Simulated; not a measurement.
Ionisation ladder of americium, from Am66+ to Am77+. Each ion is in the ground configuration listed by NIST, and IE = E(next ion) - E(this ion). Method: scalar-relativistic Kohn-Sham, r2SCAN, spin-polarised, spherical densities, finite nucleus; open shells are filled with parallel spins first (spin-orbit coupling, left out, can overturn this in heavy ions); meta-GGA in the generalised Kohn-Sham scheme; Fermi nuclear charge, rms radius 5.9048 fm; computed with a radial shooting solver on a logarithmic mesh with Libxc functionals.

| species | configuration | E (hartree) | IE, Delta-SCF (eV) | -e(HOMO) (eV) | HOMO | <r> HOMO (bohr) | IE, NIST (eV) | kind | error (eV) |
|---|---|---|---|---|---|---|---|---|---|
| Am66+ | [Ar] 3d10 4s1 | -26434.4556 | 5064.8 | 5034.2 | 4s up | 0.271 | 5050 | theory | +14.8 |
| Am67+ | [Ar] 3d10 | -26248.3274 | 8149.0 | 8068.0 | 3d | 0.128 | 8040 | theory | +109.0 |
| Am68+ | [Ar] 3d9 | -25948.8583 | 8322.7 | 8241.4 | 3d down | 0.128 | 8210 | theory | +112.7 |
| Am69+ | [Ar] 3d8 | -25643.0043 | 8497.0 | 8415.4 | 3d down | 0.127 | 8390 | theory | +107.0 |
| Am70+ | [Ar] 3d7 | -25330.7457 | 8671.6 | 8589.9 | 3d down | 0.126 | 8590 | theory | +81.6 |
| Am71+ | [Ar] 3d6 | -25012.0702 | 8846.2 | 8764.7 | 3d down | 0.126 | 8770 | theory | +76.2 |
| Am72+ | [Ar] 3d5 | -24686.9769 | 9089.6 | 9004.5 | 3d up | 0.125 | 8950 | theory | +139.6 |
| Am73+ | [Ar] 3d4 | -24352.9391 | 9271.4 | 9186.0 | 3d up | 0.124 | 9380 | theory | -108.6 |
| Am74+ | [Ar] 3d3 | -24012.2201 | 9453.7 | 9368.1 | 3d up | 0.123 | 9560 | theory | -106.3 |
| Am75+ | [Ar] 3d2 | -23664.8015 | 9636.3 | 9550.5 | 3d up | 0.123 | 9770 | theory | -133.7 |
| Am76+ | [Ar] 3d1 | -23310.6730 | 9818.9 | 9733.2 | 3d up | 0.122 | 9960 | theory | -141.1 |
| Am77+ | [Ar] | -22949.8352 | 10817.3 | 10744.6 | 3p | 0.136 | 10490 | theory | +327.3 |

Reference values: NIST Atomic Spectra Database (exp. = measured, semi-emp. = semi-empirical, theory = theoretical value adopted there). The ionisation energy per charge of the ion left behind rises most, in proportion, at Am67+ ([Ar] 3d10), from 75.594 to 119.84 eV. Open shells are spherical and high-spin; term and fine-structure splittings are not resolved. Spin-orbit splitting is averaged out at the scalar-relativistic level.

Time and hardware: 13 timed runs behind this needed 0.16 to 5.4 s of wall time each (median 0.18 s), on one thread (processor not recorded).
